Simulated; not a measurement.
The numbers below are computed, except where a source is named.
Species: Fl I. Configuration: [Rn] 5f14 6d10 7s2 7p2 (a chosen configuration; the ground configuration is not known).

Code: a radial shooting solver on a logarithmic mesh with Libxc functionals. Model: non-relativistic Kohn-Sham, SCAN, spin-unpolarised, spherical densities, point nucleus; meta-GGA in the generalised Kohn-Sham scheme; relativity is left out, which matters for an element this heavy.

Energy parts (hartree):
| part | energy |
|---|---|
| total | -42698.7878 |
| kinetic | 42691.9940 |
| electron-nucleus | -101141.1266 |
| Hartree | 16369.5902 |
| exchange-correlation | -619.2453 |

Orbitals (lengths in bohr, moments of r in powers of bohr; <r^-3> diverges for s and p1/2; r(max) is where P^2 peaks):
\begin{tabular}{lrrrrrr}
orbital & occ. & eigenvalue (hartree) & <r^2> & r(max) & <1/r> & <r^-3> \\ \hline
1s & 2 & -5766.756 & 0.0002343 & 0.008802 & 113.4 & - \\
2s & 2 & -1046.170 & 0.003539 & 0.04731 & 27.16 & - \\
2p & 6 & -1019.066 & 0.002585 & 0.03656 & 27.20 & 54930 \\
3s & 2 & -284.3719 & 0.02065 & 0.1262 & 10.90 & - \\
3p & 6 & -270.3754 & 0.01866 & 0.1177 & 10.87 & 12990 \\
3d & 10 & -244.2375 & 0.01387 & 0.09116 & 10.84 & 2416 \\
4s & 2 & -81.65206 & 0.08609 & 0.2676 & 5.159 & - \\
4p & 6 & -74.67660 & 0.08477 & 0.2631 & 5.087 & 3722 \\
4d & 10 & -61.60316 & 0.08030 & 0.2492 & 4.960 & 652.8 \\
4f & 14 & -43.28655 & 0.06786 & 0.2039 & 4.786 & 186.5 \\
5s & 2 & -20.68562 & 0.3231 & 0.5219 & 2.556 & - \\
5p & 6 & -17.57973 & 0.3388 & 0.5292 & 2.474 & 1057 \\
5d & 10 & -11.93598 & 0.3769 & 0.5439 & 2.305 & 168.0 \\
5f & 14 & -4.68731 & 0.4820 & 0.5717 & 1.992 & 37.59 \\
6s & 2 & -3.62421 & 1.378 & 1.042 & 1.173 & - \\
6p & 6 & -2.56326 & 1.602 & 1.101 & 1.084 & 214.2 \\
6d & 10 & -0.86397 & 2.528 & 1.271 & 0.8663 & 23.87 \\
7s & 2 & -0.32481 & 9.410 & 2.471 & 0.4326 & - \\
7p & 2 & -0.13297 & 15.38 & 3.008 & 0.3397 & 16.58 \\
\end{tabular}

The highest occupied level is 7p at -3.618 eV. The density falls to 0.001 e/bohr^3 at r = 5.12 bohr. The electron density at the nucleus is 1.077e+06 e/bohr^3.

Run time: the run behind this took 0.23 s on one thread (processor not recorded).
